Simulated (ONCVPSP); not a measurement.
**Pseudopotential generation for hydrogen: ONCV, PBE, scalar-relativistic.**

* Element: hydrogen (H)
* Generator: ONCVPSP 4.0.1
* Type: optimised norm-conserving Vanderbilt (ONCV)
* Functional: PBE
* Relativity: scalar-relativistic
* Frozen core: none
* Valence charge: 1
* Reference configuration: 1s1
* Partial waves: 1s: rc 1.10 bohr, ncon 4, nbas 7, qcut 4.6 1/bohr, local; p scattering state at 0.29 Ha: rc 1.10 bohr, ncon 4, nbas 7, qcut 6.2 1/bohr, 2 projectors, debl 0.4 Ha
* Local potential: the s channel
* Core correction: none

All-electron outer shells of the reference configuration (PBE, scalar-relativistic, ld1.x):

```tsv
shell	level (eV)	outermost node (bohr)	outermost maximum (bohr)
1s	-6.49	–	1.03
```

Q: Does the generator finish with these settings?

A: Yes, a potential is produced and its reference levels are reproduced.

Q: Estimate the cutoffs (Ha) at which the residual kinetic energy of the hardest occupied pseudo-wave falls to 1 and 0.1 mHa per electron.

A: 18 Ha and 86 Ha.

Q: Does the potential have ghost states?

A: No bound ghost flagged; no localised positive-energy state flagged.

Run time: the ONCVPSP run behind this took 1.5 s on one thread (processor not recorded).
